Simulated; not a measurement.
Consider the redistribution: `[AlH2][SiH2][GeH3]` + `O[SiH](O)/C=C/[SiH3]` → `[AlH2][SiH2][SiH3]` + `O[SiH](O)/C=[CH]\[GeH3]`.

Program: an electronic-structure code. Geometries: PBE0-D4/def2-TZVP. ΔE: electronic, gas phase. CCSD(T)/CBS is the MP2 limit (def2-TZVPP, def2-QZVPP) plus CCSD(T) − MP2 in def2-TZVPP, frozen cores. Double bonds are as drawn, so ΔE can hold a change between cis and trans. For Ge outer-core shells are correlated without core-valence functions, which leaves a few kJ/mol of doubt a bond. Scalar relativity is left out up to krypton. One conformer a species, not always the lowest.

| level | ΔE (kJ/mol) |
| --- | --- |
| HF/def2-TZVPP | 36.4 |
| SCS-MP2/def2-QZVPP | 30.8 |
| HF/CBS(def2) | 37.9 |
| MP2/CBS(def2) | 31.7 |

**Question.** What does CCSD(T)/CBS give? (An estimate is asked.)

**Answer.** The program gave: +29.1 kJ/mol. The listed levels differ from it by 7.3, 1.7, 8.8, 2.6 kJ/mol.

Largest T1 diagnostic among the species: 0.013.

In def2-TZVPP, CCSD(T) changes the Hartree–Fock value by −10.2 kJ/mol (the triples alone add −1.6 kJ/mol) and MP2 changes it by −7.6 kJ/mol. The D4 term adds −5.5 kJ/mol with B3LYP and −2.9 kJ/mol with PBE0; it sums over pairs of atoms, weighted by their polarisabilities, and B3LYP, whose exchange is more repulsive, gets the larger term.

B3LYP here is the variant with VWN-RPA as its local correlation; programs differ in this.

CCSD(T)/CBS has its own doubt, a few kJ/mol and more with outer-core shells, so smaller differences from it don't rank the levels.

Wall times of runs on species here (10 to 14 atoms): PBE0-D4/def2-TZVPP single point (4 runs), 2.1 to 29 s each on 2 threads, plus one NVIDIA H100 GPU for 2 of the runs; PBE0-D4/def2-TZVP vibrational analysis (2 runs), 96 s to 2.7 min each on 2 threads. They ran on various AMD EPYC, Arm Neoverse and Intel Xeon processors. The hosts and some GPUs were shared with other jobs. The program was a development build.
